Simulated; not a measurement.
Reactions of `FB[SiH2]S`.

Gas-phase electronic energies from the program, PBE0-D4/def2-TZVP geometries. CCSD(T)/CBS adds triple-zeta CCSD(T) − MP2 to the extrapolated MP2 energy (def2 sets, frozen cores). This one scheme is used for every species. Elements past krypton have def2 core potentials. For Ge, Se, Te outer-core shells are correlated without core-valence functions, which leaves a few kJ/mol of doubt a bond. Scalar relativity is left out up to krypton. Each species was taken in one conformer, which may not be the lowest.

Problem. Order these by ΔE at CCSD(T)/CBS, lowest first. (Estimate.)
A. `FB[SiH2]S` + `OCF` → `FBOCF` + `[SiH3]S`
B. `FB[SiH2]S` + H₂Te → `S[SiH2][TeH]` + `BF`
C. `FB[SiH2]S` + `O[SiH3]` → `FBO[SiH3]` + `[SiH3]S`
D. `FB[SiH2]S` + `C=NCF` → `C=NBF` + `FC[SiH2]S`
E. `FB[SiH2]S` + `[SiH3]Cl` → `FB[SiH2]Cl` + `[SiH3]S`
F. `FB[SiH2]S` + `C#[C][GeH2][F]` → `C#C[SiH2]S` + `F[BH][GeH2][F]`
G. `FB[SiH2]S` + `FC1C=N1` → `FBC1(F)C=N1` + `[SiH3]S`
H. `FB[SiH2]S` + `CC[SeH]` → `CC[Se]BF` + `[SiH3]S`

Solution. C (-179.9 kJ/mol), A (-167.6 kJ/mol), D (-120.7 kJ/mol), H (-108.6 kJ/mol), B (-92.4 kJ/mol), G (-43.3 kJ/mol), F (-24.7 kJ/mol), E (+1.9 kJ/mol).

Largest T1 diagnostic: 0.014, for `C=NBF`.

Wall times of runs on species here (3 to 11 atoms): PBE0-D4/def2-TZVP relaxation (21 runs), 1.4 to 43 s each on 2 to 4 threads; PBE0-D4/def2-TZVP vibrational analysis (20 runs), 1.5 s to 2.9 min each on 2 threads. They ran on various AMD EPYC, Arm Neoverse and Intel Xeon processors (where recorded). Some hosts were shared, and the program was a development build.
